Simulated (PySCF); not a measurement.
**Ionisation energy of U⁷⁶⁺ by level of theory**

U⁷⁶⁺ [Ne] 3s2 3p4 (3P) → U⁷⁷⁺ [Ne] 3s2 3p3 (4S), as a difference of total energies. Calculation: PySCF 2.14, in an uncontracted even-tempered set (17 s from 25 bohr⁻², ratio 2.5; 13 p from 33 bohr⁻², ratio 2.5; 4 d from 130 bohr⁻², ratio 2.7; 4 f from 200 bohr⁻², ratio 2.7); scalar relativity by spin-free X2C-1e. Correlated levels: outer shells: 1s2 frozen; virtual orbitals above 40 to 60 times the deepest correlated orbital energy dropped. The calculations carry no spin-orbit coupling.

| method | ionisation energy (eV) |
| --- | --- |
| UHF | 10333.7 |
| LDA | 10335.8 |
| PBE | 10338.3 |
| PBE0 | 10337.7 |
| r2SCAN | 10337.6 |
| M06-L | 10335.7 |
| r2SCAN0 | 10337.1 |
| MP2 (outer shells) | 10335.1 |
| SCS-MP2 (outer shells) | 10335.1 |

Spin-orbit coupling is strong in these open shells (close to jj coupling). The scalar numbers leave it out and a first-order estimate fails, so it can dominate the gap to the real levels.

The ground level that NIST lists for one species does not belong to the high-spin term computed here, so part of any gap is the choice of state.

Breit and QED terms and the two-electron picture change are absent.

For comparison: 10040 ± 110 eV (theoretical estimate listed by NIST; NIST Atomic Spectra Database, ionization energies).
